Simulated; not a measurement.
Values are calculated unless marked as measured or tabulated.
All-electron atom: Po2+ in [Hg] 6p2. Level of theory: scalar-relativistic Kohn-Sham, TASK exchange with Perdew-Wang LDA correlation, spin-polarised, spherical densities, finite nucleus; open shells are filled with parallel spins first (spin-orbit coupling, left out, can overturn this in heavy ions); meta-GGA in the generalised Kohn-Sham scheme; Fermi nuclear charge, rms radius 5.5628 fm (a radial shooting solver on a logarithmic mesh with Libxc functionals).

Radial electron density D(r) = 4 pi r^2 rho(r):

```
   r/bohr * D(r) (the largest magnitude, 160, reaches the edge; | marks zero)
 0.002302 |             *
  0.00268 |                *
 0.003119 |                   *
 0.003632 |                      *
 0.004194 |                          *
 0.004883 |                             *
 0.005684 |                                 *
 0.006617 |                                    *
 0.007642 |                                      *
 0.008897 |                                       *
  0.01036 |                                        *
  0.01206 |                                       *
  0.01404 |                                      *
  0.01621 |                                    *
  0.01887 |                                   *
  0.02197 |                                   *
  0.02558 |                                     *
  0.02978 |                                          *
  0.03439 |                                               *
  0.04003 |                                                    *
   0.0466 |                                                      *
  0.05425 |                                                     *
  0.06316 |                                                 *
  0.07294 |                                            *
  0.08492 |                                          *
  0.09886 |                                            *
   0.1151 |                                                 *
    0.134 |                                                   *
   0.1547 |                                                *
   0.1801 |                                        *
   0.2097 |                                *
   0.2441 |                             *
   0.2842 |                               *
   0.3282 |                                  *
   0.3821 |                                 *
   0.4448 |                          *
   0.5178 |                 *
   0.6029 |            *
   0.6962 |          *
   0.8105 |         *
   0.9436 |       *
    1.098 |     *
    1.269 |    *
    1.477 |  *
    1.719 | *
    2.002 |*
     2.33 |*
    2.691 |*
    3.133 *
    3.647 *
    4.246 *
    4.943 *
    5.708 *
    6.645 *
```

D(r) has 4 maxima, at r = 0.0101, 0.0481, 0.133, 0.339 bohr, and minima at 0.0200, 0.0856, 0.240 bohr, inside which lie 1.88, 10.99, 29.99 electrons.

Cost: the run behind this needed 0.33 s of wall time on one thread (processor not recorded).
